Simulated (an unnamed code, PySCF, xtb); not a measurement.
Energy difference R1 + R2 + R3 → P1, each structure at its B3LYP-D3(BJ)/def2-SVP stationary point, reached from a drawn start (curvature not checked).
R1: BH5O6Si (SMILES OB(O)O[Si](O)(O)O), charge 0, multiplicity 1.
P1, BFH8O7Si (SMILES F.O.OB(O)O[Si](O)(O)O) (charge 0, multiplicity 1, Z-matrix in Å and degrees):
```
O
B 1 1.3965
O 2 1.3537 1 122.10
H 3 0.9753 2 111.99 1 1.69
O 2 1.3588 3 122.15 4 -178.19
H 5 0.9652 2 111.73 3 1.38
Si 1 1.6931 2 130.18 3 13.08
O 7 1.6272 1 110.84 2 96.30
H 8 0.9898 7 113.66 1 59.42
O 7 1.6402 8 115.80 9 -60.19
H 10 0.9692 7 114.65 8 85.46
O 7 1.6598 8 108.31 9 174.28
H 12 0.9655 7 115.85 8 28.30
O 9 1.7399 8 160.44 7 -28.25
H 14 0.9676 9 108.84 8 -79.15
H 14 0.9770 15 103.94 9 -113.22
F 16 1.8258 14 157.94 15 86.35
H 17 0.9715 16 99.15 14 -17.90
```
R2: HF (SMILES F), charge 0, multiplicity 1.
R3, H2O (SMILES O) (charge 0, multiplicity 1):
```xyz
3

O      0.0000     0.0000     0.4007
H      0.0000     0.7570    -0.2004
H      0.0000    -0.7570    -0.2004
```

P less R. No zero-point or thermal terms. One arrangement of each flexible species, with no search for the lowest. No counterpoise correction.

Frozen-core correlation throughout.

Codes used: the unnamed code with Gaussian orbitals; PySCF for the D3/D4 terms; xtb for the GFN methods. Each number belongs to the level named beside it.

**Question.** One of these levels gives -21.85 kcal/mol for the reaction energy. Which one is it?
A) r2SCAN-D4/def2-TZVPP
B) HF/cc-pV(Q+d)Z
C) SCS-MP2/cc-pV(D+d)Z
D) GFN1-xTB

**Answer.** A, r2SCAN-D4/def2-TZVPP. The others give -19.67 (GFN1-xTB), -6.04 (HF/cc-pV(Q+d)Z), -25.53 (SCS-MP2/cc-pV(D+d)Z)
